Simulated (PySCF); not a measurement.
Compound: Au(NCMe)(SMe), C3H6AuNS (singlet state).
Structure used (PBE0-D3(BJ)/def2-SVP), in Å, numbered top down from 1:
```xyz
12
C3H6AuNS angstrom
Au     0.2621   -0.5628   -0.9304
N      0.2864   -0.6061    1.1002
C      0.2887   -0.6324    2.2537
C      0.2922   -0.6650    3.7003
H      0.7852   -1.5832    4.0507
H     -0.7399   -0.6465    4.0794
H      0.8353    0.2058    4.0950
S      0.2688   -0.6065   -3.1951
C     -0.4329    1.0062   -3.6782
H     -1.4620    1.1372   -3.3150
H     -0.4513    1.0227   -4.7781
H      0.1830    1.8479   -3.3314
```

Computed, not measured: PBE0-D3(BJ)/def2-SVP geometry optimisation, gas phase, def2 core potentials past Kr in PySCF 2.14.0.

**Question.** Which atoms are bound to Au1, and at what distances?

**Answer.** 2 atoms: N2 2.031 Å, S8 2.265 Å. The nearest atom not counted as bound is C3, at 3.18 Å.

**Question.** What is the shape at Au1?

**Answer.** Almost linear: angle 177.5°.

**Question.** What are the other bond lengths?

**Answer.** N2–C3 1.154 Å; C3–C4 1.447 Å; C4–H5, C4–H6, C4–H7 1.100 Å; S8–C9 1.824 Å; C9–H10, C9–H11, C9–H12 1.099 Å.

**Question.** Give some angles away from the centre.

**Answer.** Au1–N2–C3 179.4°, N2–C3–C4 180.0°, Au1–S8–C9 104.3°.

**Question.** What are the rotational constants (commonest isotopes, rigid rotor)?

**Answer.** A = 11907, B = 628.3, C = 601.4 MHz: a near-prolate asymmetric top.

Point group: near Cs, missed by 0.14 Å at most; the miss may be what the optimiser left on a soft mode. Charge 0, singlet. No frequency check.

Hardware: one thread, Arm Neoverse V2 (aarch64) (shared host). Cost: 61 s, 0.53 GiB resident at most. That covers the optimisation of the geometry.
